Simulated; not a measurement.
Q: Charge is removed step by step from the 6s down level of the radium ion Ra6+, starting from [Xe] 4f14 5d10 6s(up 1, down 1) 6p2. Level of theory: scalar-relativistic Kohn-Sham, PBE, spin-polarised, spherical densities, finite nucleus; open shells are filled with parallel spins first (spin-orbit coupling, left out, can overturn this in heavy ions); Fermi nuclear charge, rms radius 5.7211 fm (a radial shooting solver on a logarithmic mesh with Libxc functionals). At the starting occupation the eigenvalue is -93.685 eV. Estimate the energy to remove one whole electron from this level, the eigenvalue at the end, and how far E(n) bends from a straight line.

A: Delta-SCF 100.24 eV; final eigenvalue -106.92 eV; the deviation from the straight line is -1.657 eV at 0.5 electron removed, the largest on the grid computed. Slater's transition state (half an electron removed) gives 100.27 eV. Integrating minus the eigenvalue over the occupation (Janak's theorem) gives 100.29 eV. In this scalar-relativistic scheme the density is built from large components alone, so the theorem holds only approximately. The mean slope of the eigenvalue, de/dn, is 13.2 eV per electron.

Time and hardware: 9 timed runs behind this took 0.32 to 0.34 s of wall time each (median 0.34 s), on one thread (processor not recorded).
